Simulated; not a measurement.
U1.25+, 90.75 electrons, occupied as [Hg] 5f(up 1.5, down 1.5) 7s2 6p(up 3, down 2.75) (fractional occupations, a model configuration). Calculated with a radial shooting solver on a logarithmic mesh with Libxc functionals: scalar-relativistic Kohn-Sham, r2SCAN, spin-polarised, spherical densities, finite nucleus; meta-GGA in the generalised Kohn-Sham scheme; Fermi nuclear charge, rms radius 5.8571 fm.

Normalised radial functions P(r) = r R(r), r in bohr:

| r | 6s down | 5f up | 5f down |
|---|---|---|---|
| 0.0007455 | 0.0548 | 0.0000 | 0.0000 |
| 0.001027 | 0.0674 | 0.0000 | 0.0000 |
| 0.001403 | 0.0813 | 0.0000 | 0.0000 |
| 0.001932 | 0.0968 | 0.0000 | 0.0000 |
| 0.002639 | 0.1117 | 0.0000 | 0.0000 |
| 0.003634 | 0.1244 | 0.0000 | 0.0000 |
| 0.004964 | 0.1303 | 0.0000 | 0.0000 |
| 0.006837 | 0.1236 | 0.0000 | 0.0000 |
| 0.00934 | 0.0972 | 0.0001 | 0.0001 |
| 0.01286 | 0.0430 | 0.0003 | 0.0003 |
| 0.01757 | -0.0365 | 0.0009 | 0.0009 |
| 0.0242 | -0.1295 | 0.0026 | 0.0026 |
| 0.03306 | -0.1913 | 0.0073 | 0.0073 |
| 0.04553 | -0.1633 | 0.0199 | 0.0199 |
| 0.0622 | -0.0112 | 0.0486 | 0.0487 |
| 0.08565 | 0.2025 | 0.1093 | 0.1095 |
| 0.117 | 0.2641 | 0.2103 | 0.2106 |
| 0.1611 | 0.0108 | 0.3418 | 0.3424 |
| 0.2201 | -0.3359 | 0.4300 | 0.4307 |
| 0.3032 | -0.2663 | 0.3636 | 0.3642 |
| 0.4142 | 0.2755 | 0.0736 | 0.0737 |
| 0.5704 | 0.5491 | -0.3775 | -0.3782 |
| 0.7792 | 0.0058 | -0.7533 | -0.7546 |
| 1.073 | -0.7914 | -0.8846 | -0.8855 |
| 1.466 | -0.9781 | -0.7670 | -0.7665 |
| 2.019 | -0.5938 | -0.5203 | -0.5190 |
| 2.758 | -0.2003 | -0.2839 | -0.2835 |
| 3.798 | -0.0344 | -0.1194 | -0.1198 |
| 5.189 | -0.0031 | -0.0378 | -0.0382 |
| 7.146 | -0.0001 | -0.0070 | -0.0072 |
| 9.762 | 0.0000 | -0.0007 | -0.0007 |

6s down: eigenvalue -58.958 eV, 5 radial nodes at r = 0.0154, 0.0633, 0.163, 0.358, 0.781 bohr, <r> = 1.47 bohr, 90 % of the charge inside 2.09 bohr. 5f up: eigenvalue -13.124 eV, 1 radial node at r = 0.438 bohr, <r> = 1.44 bohr, 90 % of the charge inside 2.32 bohr. 5f down: eigenvalue -13.002 eV, 1 radial node at r = 0.438 bohr, <r> = 1.44 bohr, 90 % of the charge inside 2.32 bohr.

The run behind this took 0.31 s on one thread (processor not recorded).
